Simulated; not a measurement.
Results of a calculation; reference values are marked as such.
The zinc ion Zn3+, 27 electrons, occupied as [Ar] 3d9 (the NIST ground configuration). Code: a radial shooting solver on a logarithmic mesh with Libxc functionals. Model: scalar-relativistic Kohn-Sham, LDA (Slater exchange, Perdew-Zunger correlation), spin-unpolarised, spherical densities, finite nucleus; Fermi nuclear charge, rms radius 3.9283 fm.

Normalised radial functions P(r) = r R(r), r in bohr:

r	3s	4p
0.003256	0.1224	0.0011
0.004858	0.1720	0.0023
0.007306	0.2368	0.0049
0.0109	0.3108	0.0101
0.01626	0.3819	0.0205
0.02426	0.4187	0.0399
0.03618	0.3670	0.0734
0.05398	0.1614	0.1236
0.08053	-0.2157	0.1810
0.1201	-0.6201	0.2091
0.1792	-0.6858	0.1423
0.2674	-0.0833	-0.0583
0.3989	0.8994	-0.2932
0.595	1.3558	-0.3180
0.8877	0.9406	0.0030
1.324	0.3283	0.4854
1.976	0.0497	0.7395
2.947	0.0023	0.5387
4.397	0.0000	0.1793
6.559	0.0000	0.0210

3s: eigenvalue -170.53 eV, 2 radial nodes at r = 0.0653, 0.277 bohr, <r> = 0.679 bohr, 90 % of the charge inside 1.02 bohr. 4p (empty): eigenvalue -26.607 eV, 2 radial nodes at r = 0.243, 0.885 bohr, <r> = 2.30 bohr, 90 % of the charge inside 3.40 bohr.

Timing: the run behind this needed 0.09 s of wall time on one thread (processor not recorded).
